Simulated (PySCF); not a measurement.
PySCF input (M06-L/def2-TZVPD):

```python
from pyscf import gto, scf, dft

mol = gto.M(
    atom='''
    Sr   -0.00000000   -0.00000000   -0.42582728
    O     0.00000000    0.00000000    1.69169827
    H     0.00000000    0.00000000    2.64785055
    ''',
    basis='def2-tzvpd',
    ecp='def2-tzvp',
    charge=0,
    spin=1,
    symmetry='C2v',
    verbose=4,
)

mf = dft.UKS(mol, xc='m06l').density_fit(auxbasis='def2-universal-jkfit')
mf.grids.level = 4
mf.conv_tol = 1e-9
mf.max_cycle = 100
mf.max_memory = 1500
mf.kernel()
if not mf.converged:
    mf = mf.newton()
    mf.kernel(mf.make_rdm1())
mf.analyze()
```

Output:

```
ECP def2-tzvp not found for  H
ECP def2-tzvp not found for  O
PySCF version 2.14.0

[INPUT] verbose = 4
[INPUT] num. atoms = 3
[INPUT] num. electrons = 19
[INPUT] charge = 0
[INPUT] spin (= nelec alpha-beta = 2S) = 1
[INPUT] symmetry C2v subgroup None
[INPUT] Mole.unit = angstrom
[INPUT] Symbol           X                Y                Z      unit          X                Y                Z       unit  Magmom
[INPUT]  1 Sr     0.000000000000   0.000000000000  -0.425827280000 AA    0.000000000000   0.000000000000  -0.804696935568 Bohr   0.0
[INPUT]  2 O      0.000000000000   0.000000000000   1.691698270000 AA    0.000000000000   0.000000000000   3.196846415701 Bohr   0.0
[INPUT]  3 H      0.000000000000   0.000000000000   2.647850550000 AA    0.000000000000   0.000000000000   5.003712358279 Bohr   0.0

nuclear repulsion = 26.1414838996233
point group symmetry = Coov, use subgroup C2v
symmetry origin: [0.00000000e+00 0.00000000e+00 2.81448578e-09]
symmetry axis x: [1. 0. 0.]
symmetry axis y: [0. 1. 0.]
symmetry axis z: [0. 0. 1.]
num. orbitals of irrep A1 = 39
num. orbitals of irrep A2 = 7
num. orbitals of irrep B1 = 18
num. orbitals of irrep B2 = 18
number of shells = 32
number of NR pGTOs = 119
number of NR cGTOs = 82
basis = def2-tzvpd
ecp = def2-tzvp

******** <class 'pyscf.df.df_jk.DFSymAdaptedUKS'> ********
method = DFSymAdaptedUKS
initial guess = minao
damping factor = 0
level_shift factor = 0
DIIS = <class 'pyscf.scf.diis.CDIIS'>
diis_start_cycle = 1
diis_space = 8
diis_damp = 0
SCF conv_tol = 1e-09
SCF conv_tol_grad = None
SCF max_cycles = 100
direct_scf = False
number electrons alpha = 10  beta = 9
XC library pyscf.dft.libxc version 7.1.2
    S. Lehtola, C. Steigemann, M. J. T. Oliveira, and M. A. L. Marques,  SoftwareX 7, 1–5 (2018)
XC functionals = m06l
    Y. Zhao and D. G. Truhlar,  J. Chem. Phys. 125, 194101 (2006)
    Y. Zhao and D. G. Truhlar,  J. Chem. Phys. 125, 194101 (2006)
    Y. Zhao and D. G. Truhlar,  Theor. Chem. Acc. 120, 215 (2008)
radial grids:
    Treutler-Ahlrichs [JCP 102, 346 (1995); DOI:10.1063/1.469408] (M4) radial grids

becke partition: Becke, JCP 88, 2547 (1988); DOI:10.1063/1.454033
pruning grids: <function nwchem_prune>
grids dens level: 4
symmetrized grids: C2v
atomic radii adjust function: <function treutler_atomic_radii_adjust>
[...]
beta  HOMO (B2) = -0.21943854376856  LUMO (A1) = -0.0150951315014503
  HOMO = -0.110515060219  LUMO = -0.0377416797312  gap/eV = 1.98026
Extra cycle  E= -106.577759362676  delta_E= 9.37e-09  |g|= 0.000274  |ddm|= 0.00039
converged SCF energy = -106.577759362676  <S^2> = 0.75137334  2S+1 = 2.0013729
**** SCF Summaries ****
Total Energy =                        -106.577759362675508
Nuclear Repulsion Energy =              26.141483899623339
One-electron Energy =                 -207.557110966313360
Two-electron Energy =                   74.837867704014499
Two-electron Coulomb Energy =           88.153419172011269
DFT Exchange-Correlation Energy =      -13.315551467996768
HOMO-LUMO gap [eV] =                     1.980264548428107
Wave-function symmetry = A1
alpha occupancy for each irrep:     A1   A2   B1   B2
                                     6    0    2    2
beta  occupancy for each irrep:     A1   A2   B1   B2
                                     5    0    2    2
**** MO energy ****
alpha MO #1 (A1 #1), energy= -18.8864493735861 occ= 1
alpha MO #2 (A1 #2), energy= -1.51895361346273 occ= 1
alpha MO #3 (A1 #3), energy= -0.893635224264752 occ= 1
alpha MO #4 (B1 #1), energy= -0.830936182679749 occ= 1
alpha MO #5 (B2 #1), energy= -0.830936182679749 occ= 1
alpha MO #6 (A1 #4), energy= -0.799212319952655 occ= 1
alpha MO #7 (A1 #5), energy= -0.365931209049741 occ= 1
alpha MO #8 (B1 #2), energy= -0.219390595760922 occ= 1
alpha MO #9 (B2 #2), energy= -0.219390595760922 occ= 1
alpha MO #10 (A1 #6), energy= -0.110515060218809 occ= 1
alpha MO #11 (B1 #3), energy= -0.03774167973122 occ= 0
alpha MO #12 (B2 #3), energy= -0.0377416797312204 occ= 0
alpha MO #13 (A1 #7), energy= -0.0303365939515722 occ= 0
alpha MO #14 (A1 #8), energy= -0.0171359670575507 occ= 0
alpha MO #15 (A2 #1), energy= -0.0171355719895902 occ= 0
alpha MO #16 (A1 #9), energy= 0.0187032778750869 occ= 0
alpha MO #17 (B1 #4), energy= 0.0310266370361354 occ= 0
alpha MO #18 (B2 #4), energy= 0.0310266370361348 occ= 0
alpha MO #19 (A1 #10), energy= 0.0612437215757176 occ= 0
alpha MO #20 (B1 #5), energy= 0.0958289418281547 occ= 0
alpha MO #21 (B2 #5), energy= 0.0958289418281559 occ= 0
alpha MO #22 (A1 #11), energy= 0.0993122054663281 occ= 0
alpha MO #23 (A1 #12), energy= 0.100623470845727 occ= 0
alpha MO #24 (A2 #2), energy= 0.103358625294007 occ= 0
alpha MO #25 (A1 #13), energy= 0.103358808159758 occ= 0
alpha MO #26 (B1 #6), energy= 0.107944569222662 occ= 0
alpha MO #27 (B2 #6), energy= 0.107944569222659 occ= 0
alpha MO #28 (A1 #14), energy= 0.155772792834028 occ= 0
alpha MO #29 (B1 #7), energy= 0.160066981128202 occ= 0
alpha MO #30 (B2 #7), energy= 0.16006698112821 occ= 0
alpha MO #31 (A1 #15), energy= 0.257149565097336 occ= 0
alpha MO #32 (A1 #16), energy= 0.284710227274445 occ= 0
alpha MO #33 (B1 #8), energy= 0.332775221362711 occ= 0
alpha MO #34 (B2 #8), energy= 0.332775221362724 occ= 0
alpha MO #35 (A1 #17), energy= 0.3753762211688 occ= 0
alpha MO #36 (A1 #18), energy= 0.39642248898145 occ= 0
alpha MO #37 (A2 #3), energy= 0.396428077910493 occ= 0
alpha MO #38 (B1 #9), energy= 0.507817290960496 occ= 0
alpha MO #39 (B2 #9), energy= 0.507817290960491 occ= 0
alpha MO #40 (A1 #19), energy= 0.516119483635187 occ= 0
alpha MO #41 (A2 #4), energy= 0.560427466324535 occ= 0
alpha MO #42 (A1 #20), energy= 0.560428450221185 occ= 0
alpha MO #43 (B1 #10), energy= 0.598132434129749 occ= 0
alpha MO #44 (B2 #10), energy= 0.598132434129749 occ= 0
alpha MO #45 (A1 #21), energy= 0.629344783076498 occ= 0
alpha MO #46 (B1 #11), energy= 0.678925125531 occ= 0
alpha MO #47 (B2 #11), energy= 0.678925125530995 occ= 0
alpha MO #48 (A1 #22), energy= 0.775021472222047 occ= 0
alpha MO #49 (A1 #23), energy= 0.808038000897167 occ= 0
alpha MO #50 (B1 #12), energy= 0.949755337598064 occ= 0
alpha MO #51 (B2 #12), energy= 0.949755337598085 occ= 0
alpha MO #52 (A1 #24), energy= 0.968359471352443 occ= 0
alpha MO #53 (A1 #25), energy= 1.16120114774978 occ= 0
alpha MO #54 (A1 #26), energy= 1.47812871558427 occ= 0
alpha MO #55 (B1 #13), energy= 1.72873917161264 occ= 0
alpha MO #56 (B2 #13), energy= 1.72873917161264 occ= 0
alpha MO #57 (A1 #27), energy= 1.78583379084922 occ= 0
alpha MO #58 (A2 #5), energy= 1.78588396744982 occ= 0
alpha MO #59 (A1 #28), energy= 1.93364093377756 occ= 0
alpha MO #60 (B1 #14), energy= 2.19668721746503 occ= 0
alpha MO #61 (B2 #14), energy= 2.19668721746502 occ= 0
alpha MO #62 (A1 #29), energy= 2.64747672951342 occ= 0
alpha MO #63 (B1 #15), energy= 2.90725948406141 occ= 0
alpha MO #64 (B2 #15), energy= 2.90725948406141 occ= 0
alpha MO #65 (A1 #30), energy= 2.93226918905748 occ= 0
alpha MO #66 (A1 #31), energy= 3.47494100214561 occ= 0
alpha MO #67 (A1 #32), energy= 4.07250192216967 occ= 0
alpha MO #68 (A1 #33), energy= 5.29929514638221 occ= 0
alpha MO #69 (A2 #6), energy= 5.29947010679442 occ= 0
alpha MO #70 (B1 #16), energy= 5.34885345734148 occ= 0
alpha MO #71 (B2 #16), energy= 5.34885345734147 occ= 0
alpha MO #72 (B1 #17), energy= 5.62246245163745 occ= 0
alpha MO #73 (B2 #17), energy= 5.62246245163744 occ= 0
alpha MO #74 (A1 #34), energy= 6.47425701063801 occ= 0
alpha MO #75 (A2 #7), energy= 6.57139153817787 occ= 0
alpha MO #76 (A1 #35), energy= 6.57173561502755 occ= 0
alpha MO #77 (B1 #18), energy= 6.70747729402949 occ= 0
alpha MO #78 (B2 #18), energy= 6.70747729402949 occ= 0
alpha MO #79 (A1 #36), energy= 7.29946142181033 occ= 0
alpha MO #80 (A1 #37), energy= 17.9763848745177 occ= 0
alpha MO #81 (A1 #38), energy= 43.9431809682346 occ= 0
alpha MO #82 (A1 #39), energy= 69.720523747332 occ= 0
beta  MO #1 (A1 #1), energy= -18.8863331641818 occ= 1
beta  MO #2 (A1 #2), energy= -1.51576559304645 occ= 1
beta  MO #3 (A1 #3), energy= -0.892477689007297 occ= 1
beta  MO #4 (B1 #1), energy= -0.830146946064622 occ= 1
beta  MO #5 (B2 #1), energy= -0.830146946064621 occ= 1
beta  MO #6 (A1 #4), energy= -0.795974275803065 occ= 1
beta  MO #7 (A1 #5), energy= -0.365347636598216 occ= 1
beta  MO #8 (B1 #2), energy= -0.21943854376856 occ= 1
beta  MO #9 (B2 #2), energy= -0.21943854376856 occ= 1
beta  MO #10 (A1 #6), energy= -0.0150951315014503 occ= 0
beta  MO #11 (A2 #1), energy= 0.0225799367339187 occ= 0
beta  MO #12 (A1 #7), energy= 0.0225805138820018 occ= 0
beta  MO #13 (A1 #8), energy= 0.0391678903044571 occ= 0
beta  MO #14 (B1 #3), energy= 0.0541352453342625 occ= 0
beta  MO #15 (B2 #3), energy= 0.0541352453342486 occ= 0
beta  MO #16 (A1 #9), energy= 0.0977225487778668 occ= 0
beta  MO #17 (B1 #4), energy= 0.10397379144766 occ= 0
beta  MO #18 (B2 #4), energy= 0.103973791447346 occ= 0
beta  MO #19 (A1 #10), energy= 0.154528899786712 occ= 0
beta  MO #20 (B1 #5), energy= 0.179489782111105 occ= 0
[...]
```

It need not be the lowest isomer of its formula.
